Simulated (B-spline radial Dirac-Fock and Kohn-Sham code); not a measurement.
# X-ray scattering factor of Es³¹⁺

System: einsteinium as Es³¹⁺, [Xe] 4f14.

Input of the calculation (task.json; shells as n, l, electrons):

```json
{"items": [{
  "Z": 99,
  "q": 31,
  "cfg": [[1, 0, 2], [2, 0, 2], [2, 1, 6], [3, 0, 2], [3, 1, 6], [3, 2, 10], [4, 0, 2], [4, 1, 6], [4, 2, 10], [4, 3, 14], [5, 0, 2], [5, 1, 6]],
  "A": 252,
  "rrms": 5.8505,
  "do": ["scatter"],
  "s": [0.0, 0.05, 0.06, 0.08, 0.09, 0.11, 0.14, 0.17, 0.21, 0.25, 0.31, 0.38, 0.47, 0.57, 0.7, 0.86, 1.06, 1.3, 1.59, 1.95, 2.39, 2.93, 3.59],
  "pz": [0, 0.1, 0.2, 0.3, 0.4, 0.5, 0.6, 0.8, 1.0, 1.2, 1.4, 1.6, 1.8, 2.0, 2.5, 3.0, 4.0, 5.0, 7.0, 10.0, 15.0, 20.0, 30.0, 40.0, 60.0, 100.0],
  "hv_scatter": [1000, 5000, 8047.8, 20000, 30000, 100000, 500000, 1000000]
}]}
```

Run with: `python xray_run.py task.json out`

Level of theory: Dirac-Fock orbitals of the configuration average with a finite nucleus; an atomic code on a B-spline grid. f₀ is the Fourier transform of the spherical electron density, S the Waller-Hartree incoherent function, and s = sin θ/λ.

```
s (Å⁻¹)      f₀       S
      0  68.000   0.000
   0.05  67.874   0.109
   0.06  67.819   0.156
   0.08  67.678   0.277
   0.09  67.593   0.349
   0.11  67.394   0.518
   0.14  67.024   0.830
   0.17  66.570   1.206
   0.21  65.841   1.800
   0.25  64.978   2.484
   0.31  63.459   3.647
   0.38  61.393   5.152
   0.47  58.383   7.219
   0.57  54.744   9.580
    0.7  49.856  12.641
   0.86  44.046  16.291
   1.06  37.603  20.491
    1.3  31.302  24.786
   1.59  25.495  29.102
   1.95  20.362  33.770
   2.39  16.387  38.855
   2.93  13.608  44.203
   3.59  11.312  49.122
```

f₀ starts at the number of electrons, 68, and has fallen to half at s ≈ 1.20 Å⁻¹. The sum of ⟨r²⟩ over the electrons is 6.852 bohr².
